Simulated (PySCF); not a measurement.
FGe, charge +1, singlet, at a GFN2-xTB geometry (a state made from the parent by changing its charge); DF-HF/def2-SVPD in PySCF.

Input for PySCF:
```python
from pyscf import gto, scf

mol = gto.M(
    atom='''
F    -0.000000   -0.000000   -1.329701
Ge    0.000000    0.000000    0.373978
''',
    basis='def2-svpd',
    charge=1,
    spin=0,
    verbose=4,
)

mf = scf.RHF(mol)
mf = mf.density_fit(auxbasis='def2-universal-jkfit')
mf.kernel()
```

Problem. Write the output that PySCF gives for this input, abridged.

Solution. 
```
PySCF version 2.14.0

[INPUT] verbose = 4
[INPUT] num. atoms = 2
[INPUT] num. electrons = 40
[INPUT] charge = 1
[INPUT] spin (= nelec alpha-beta = 2S) = 0
[INPUT] symmetry False subgroup None
[INPUT] Mole.unit = angstrom
[INPUT] Symbol           X                Y                Z      unit          X                Y                Z       unit  Magmom
[INPUT]  1 F      0.000000000000   0.000000000000  -1.329701000000 AA    0.000000000000   0.000000000000  -2.512770717560 Bohr   0.0
[INPUT]  2 Ge     0.000000000000   0.000000000000   0.373978000000 AA    0.000000000000   0.000000000000   0.706715996613 Bohr   0.0

nuclear repulsion = 89.4552534514777
number of shells = 23
number of NR pGTOs = 113
number of NR cGTOs = 61
basis = def2-svpd
ecp = {}

******** <class 'pyscf.df.df_jk.DFRHF'> ********
method = DFRHF
initial guess = minao
damping factor = 0
level_shift factor = 0
DIIS = <class 'pyscf.scf.diis.CDIIS'>
diis_start_cycle = 1
diis_space = 8
diis_damp = 0
SCF conv_tol = 1e-09
SCF conv_tol_grad = None
SCF max_cycles = 50
direct_scf = False
Set gradient conv threshold to 3.16228e-05
Initial guess from minao.
******** <class 'pyscf.df.df.DF'> ********
auxbasis = def2-universal-jkfit
init E= -2173.62062962137
  HOMO = -0.40897427557584  LUMO = -0.0350591910524992  gap/eV = 10.17475
cycle= 1 E= -2174.13877028255  delta_E= -0.518  |g|= 0.527  |ddm|= 1.57
  HOMO = -0.755389612696185  LUMO = -0.285876163712071  gap/eV = 12.77611
cycle= 2 E= -2174.18065835789  delta_E= -0.0419  |g|= 0.408  |ddm|= 0.988
  HOMO = -0.776660049695861  LUMO = -0.263183159773007  gap/eV = 13.97242
cycle= 3 E= -2174.20612747792  delta_E= -0.0255  |g|= 0.0364  |ddm|= 0.247
  HOMO = -0.763858236807005  LUMO = -0.24879248337741  gap/eV = 14.01565
cycle= 4 E= -2174.20661353178  delta_E= -0.000486  |g|= 0.0116  |ddm|= 0.082
  HOMO = -0.763348323411954  LUMO = -0.247881318327861  gap/eV = 14.02657
cycle= 5 E= -2174.20665641867  delta_E= -4.29e-05  |g|= 0.00454  |ddm|= 0.0216
  HOMO = -0.762822727462757  LUMO = -0.247731682879643  gap/eV = 14.01634
cycle= 6 E= -2174.20666453747  delta_E= -8.12e-06  |g|= 0.00139  |ddm|= 0.00894
  HOMO = -0.762777246559643  LUMO = -0.247881633558583  gap/eV = 14.01102
cycle= 7 E= -2174.20666592011  delta_E= -1.38e-06  |g|= 0.000348  |ddm|= 0.00368
  HOMO = -0.762720773247469  LUMO = -0.247875429854528  gap/eV = 14.00966
cycle= 8 E= -2174.20666601778  delta_E= -9.77e-08  |g|= 4.88e-05  |ddm|= 0.00106
  HOMO = -0.762709482181856  LUMO = -0.247872090123855  gap/eV = 14.00944
cycle= 9 E= -2174.20666601885  delta_E= -1.07e-09  |g|= 5.14e-06  |ddm|= 9.6e-05
  HOMO = -0.76270976076998  LUMO = -0.247871832820509  gap/eV = 14.00945
cycle= 10 E= -2174.20666601886  delta_E= -1.05e-11  |g|= 6.37e-07  |ddm|= 1.28e-05
  HOMO = -0.762709748722923  LUMO = -0.247871818417527  gap/eV = 14.00945
Extra cycle  E= -2174.20666601885  delta_E= 6.37e-12  |g|= 2.11e-07  |ddm|= 1.51e-06
converged SCF energy = -2174.20666601885
```
